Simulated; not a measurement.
The germanium ion Ge3+, configuration [Ar] 3d10 4s1 (the NIST ground configuration).

Method: scalar-relativistic Kohn-Sham, r2SCAN, spin-polarised, spherical densities, finite nucleus; open shells are filled with parallel spins first; meta-GGA in the generalised Kohn-Sham scheme; Fermi nuclear charge, rms radius 4.0742 fm; computed with a radial shooting solver on a logarithmic mesh with Libxc functionals.

Energy parts (hartree):
part                       energy
total                 -2097.07215
kinetic                2135.18581
electron-nucleus      -5018.21966
Hartree                 864.98909
exchange-correlation    -79.02739

Orbitals (lengths in bohr, moments of r in powers of bohr):
orbital  occ.  eigenvalue (hartree)   <1/r>
1s up       1             -405.2253   32.38
1s down     1             -405.2222   32.38
2s up       1             -52.10925   7.124
2s down     1             -52.10905   7.123
2p up       3             -45.62157   6.968
2p down     3             -45.62050   6.968
3s up       1              -7.62917   2.285
3s down     1              -7.62549   2.285
3p up       3              -5.62050   2.129
3p down     3              -5.61586   2.130
3d up       5              -2.34868   1.790
3d down     5              -2.33774   1.801
4s up       1              -1.52610  0.7086
4s down     0              -1.40887  0.7112

The highest occupied level is 4s up at -41.527 eV. Summed over all electrons, <r^2> = 14.65 bohr^2, which gives a Langevin (diamagnetic) susceptibility term of -11.6 x 10^-6 cm^3/mol. Spin moment in Bohr magnetons: 1. For comparison, the ionisation energy in NIST's Atomic Spectra Database is 45.716 eV (measured). In exact Kohn-Sham theory the highest level is minus the ionisation energy, but local and semilocal functionals leave it too shallow, through self-interaction and a potential that decays too fast; potentials with the right tail come closer. The density falls to 0.001 e/bohr^3 at r = 3.03 bohr. The electron density at the nucleus is 3.206e+04 e/bohr^3 (large components only).

Cost: the calculation behind this needed 0.22 s of wall time on one thread (processor not recorded).
